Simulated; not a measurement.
A set of 12 reactions (substitution), with CCSD(T)/CBS values in kJ/mol:

```json
{"reaction": "`CC1[SiH2]S1` + H–F → `FC1[SiH2]S1` + CH₄", "ΔE": "60.2"}
{"reaction": "`FC1(S)CO1` + H₂Te → `FC1([TeH])CO1` + H₂S", "ΔE": "-4.8"}
{"reaction": "`C/C=C(\\F)SC` + `N[SiH2]CCl` → `CN[SiH2]CCl` + `C=C(F)SC`", "ΔE": "51.2"}
{"reaction": "`CB(O[SiH3])O[SiH3]` + `[NH2][Cd][OH]` → `C[O][Cd][NH2]` + `[SiH3]OBO[SiH3]`", "ΔE": "107.0"}
{"reaction": "`CBF` + `CC(=O)[SeH]` → `C[Se]C(C)=O` + `BF`", "ΔE": "57.8"}
{"reaction": "`ICCI` + HI → `ICI` + `CI`", "ΔE": "27.7"}
{"reaction": "`[CH3][Zn][CH](F)S` + H₂Se → `FC(S)[SeH]` + `[CH3][ZnH]`", "ΔE": "33.0"}
{"reaction": "`C=C(F)Cl` + `[NH2][SnH3]` → `C=C(F)[NH][SnH3]` + HCl", "ΔE": "-50.2"}
{"reaction": "`O=COCF` + `O[SiH2]F` → `O=CO[SiH2]F` + `OCF`", "ΔE": "9.6"}
{"reaction": "`CN1B[SiH2]1` + `C[SiH](O)[SiH3]` → `CO[SiH](C)[SiH3]` + `B1N[SiH2]1`", "ΔE": "34.6"}
{"reaction": "`CCSC(C)C` + `BO` → `BOC(C)C` + `CCS`", "ΔE": "23.2"}
{"reaction": "`C=CCCC(=O)OCC` + H₂S → `C=CCCS` + `CCOC=O`", "ΔE": "41.6"}
```

Computed with an electronic-structure code on PBE0-D4/def2-TZVP structures; ΔE is electronic, products minus reactants. CBS: MP2 limit from def2 TZ/QZ plus the TZ coupled-cluster correction, frozen cores. This one scheme is used for every species. Functionals use def2-TZVPP. B3LYP here is the variant with VWN-RPA as its local correlation; programs differ in this. def2 core potentials past Kr. For Cd, I, Se, Sn, Te outer-core shells are correlated without core-valence functions, which leaves a few kJ/mol of doubt a bond. Scalar relativity is left out up to krypton. One conformer a species, not always the lowest.

Task: Give the mean, mean absolute and largest difference (level minus CCSD(T)/CBS, kJ/mol) for: r2SCAN-D4, PBE0-D4, B3LYP-D4, ωB97X-V, ωB97M-V, B2PLYP, PBE, r2SCAN, HF/def2-TZVPP, MP2/def2-TZVPP, SCS-MP2/def2-TZVPP, MP2/def2-QZVPP, SCS-MP2/def2-QZVPP, CCSD/CBS(def2). (Estimate.)

Result: Computed: 
```
             level  mean  mean absolute  largest
         r2SCAN-D4  -1.0            4.4    -21.1
           PBE0-D4  -0.4            3.4    -10.8
          B3LYP-D4  -3.6            4.7    -19.4
           ωB97X-V  -2.7            5.2    -17.3
           ωB97M-V  -1.5            4.3    -15.2
            B2PLYP  -2.6            4.0    -15.7
               PBE  -2.3            6.3    -25.1
            r2SCAN  -1.3            4.8    -22.5
     HF/def2-TZVPP  -4.9           10.5    -21.7
    MP2/def2-TZVPP   0.9            3.3      8.7
SCS-MP2/def2-TZVPP  -1.8            2.3     -9.1
    MP2/def2-QZVPP   1.4            3.7     10.7
SCS-MP2/def2-QZVPP  -1.2            2.1     -4.9
    CCSD/CBS(def2)  -0.1            1.3     -3.1
```

The largest T1 diagnostic in the set is 0.016, for `C[O][Cd][NH2]` (customary mark 0.02).

CCSD(T)/CBS is a level of theory with its own doubt, and the functionals carry their triple-zeta basis error, so these figures describe this set and don't rank the functionals.

Wall times of runs on species here (2 to 21 atoms): PBE0-D4/def2-TZVPP single point (47 runs), 0.15 to 10 s each on 2 to 4 threads, plus one NVIDIA H100 GPU for 5 of the runs; r2SCAN-D4/def2-TZVPP single point (47 runs), 0.45 to 11 s each on 2 to 4 threads, plus one NVIDIA H100 GPU for 5 of the runs; B97M-V/def2-TZVPP single point (38 runs), 0.45 to 18 s each on 2 to 4 threads, plus one NVIDIA H100 GPU for 2 of the runs; wB97M-V/def2-TZVPP single point (47 runs), 0.55 to 23 s each on 2 to 4 threads, plus one NVIDIA H100 GPU for 5 of the runs; PBE0-D4/def2-TZVP relaxation (47 runs), 0.6 s to 1.8 min each on 2 to 4 threads, plus one NVIDIA H100 GPU for 6 of the runs; PBE0-D4/def2-TZVP vibrational analysis (36 runs), 1.2 s to 4.3 min each on 2 to 4 threads. They ran on various AMD EPYC, Arm Neoverse and Intel Xeon processors (where recorded). Some hosts and some GPUs were shared, so the times are rough. The program was a development build.
